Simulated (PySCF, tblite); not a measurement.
Isomers of C7H11NSi. Computed values, GFN2-xTB/tblite, gas phase, harmonic and unscaled. Against measured fundamentals such values can be off by several per cent, at times by over 20. Modes of hydrogen on silicon can be 10 to 20 % off. One conformer each.

Electronic energies: PBE0/pcSseg-1 single points on the GFN2-xTB geometries (PySCF, gas phase).

```
                     SMILES  electronic energy, lowest = 0 (kJ/mol)
   C#C[C@]1(N2CC2)CC[SiH2]1                                   248.1
   [H]/N=C(\CC#C[SiH3])CC=C                                   148.7
  C=CC[Si@H]1C[C@@H](C#N)C1                                     0.0
C#C[C@H]([SiH3])/N=C(/C)C=C                                   212.4
```

Question: How do GFN2-xTB zero-point energies change the relative energies?

Answer: 
```json
{"SMILES": "C=CC[Si@H]1C[C@@H](C#N)C1", "ZPE (kJ/mol)": "414.4", "of it from modes above 1550 cm⁻¹": "218.9", "electronic (kJ/mol)": "0.0", "with ZPE, lowest = 0 (kJ/mol)": "0.0", "lowest mode (cm⁻¹)": "22", "rings": "1"}
{"SMILES": "[H]/N=C(\\CC#C[SiH3])CC=C", "ZPE (kJ/mol)": "396.3", "of it from modes above 1550 cm⁻¹": "221.1", "electronic (kJ/mol)": "148.7", "with ZPE, lowest = 0 (kJ/mol)": "130.7", "lowest mode (cm⁻¹)": "3", "rings": "0"}
{"SMILES": "C#C[C@H]([SiH3])/N=C(/C)C=C", "ZPE (kJ/mol)": "391.2", "of it from modes above 1550 cm⁻¹": "221.4", "electronic (kJ/mol)": "212.4", "with ZPE, lowest = 0 (kJ/mol)": "189.2", "lowest mode (cm⁻¹)": "33", "rings": "0"}
{"SMILES": "C#C[C@]1(N2CC2)CC[SiH2]1", "ZPE (kJ/mol)": "407.6", "of it from modes above 1550 cm⁻¹": "205.7", "electronic (kJ/mol)": "248.1", "with ZPE, lowest = 0 (kJ/mol)": "241.3", "lowest mode (cm⁻¹)": "64", "rings": "2"}
```

The zero-point energies span 23.2 kJ/mol, from `C#C[C@H]([SiH3])/N=C(/C)C=C` to `C=CC[Si@H]1C[C@@H](C#N)C1`. The order is unchanged.

Question: And how do the electronic energies of GFN2-xTB itself compare?

Answer: `C=CC[Si@H]1C[C@@H](C#N)C1` 0.0; `[H]/N=C(\CC#C[SiH3])CC=C` 42.7; `C#C[C@H]([SiH3])/N=C(/C)C=C` 58.0; `C#C[C@]1(N2CC2)CC[SiH2]1` 52.9 kJ/mol, lowest = 0. Against the energies above, taken from the same isomer `C=CC[Si@H]1C[C@@H](C#N)C1`, the largest difference is 195.2 kJ/mol.

Wall time of the runs with 20 atoms in the input: PBE0/pcSseg-1 NMR shielding in PySCF (4 runs), 40 to 94 s each. They ran on one thread of various Arm Neoverse and Intel Xeon processors. The times give a sense of scale. The hosts were shared with other jobs.
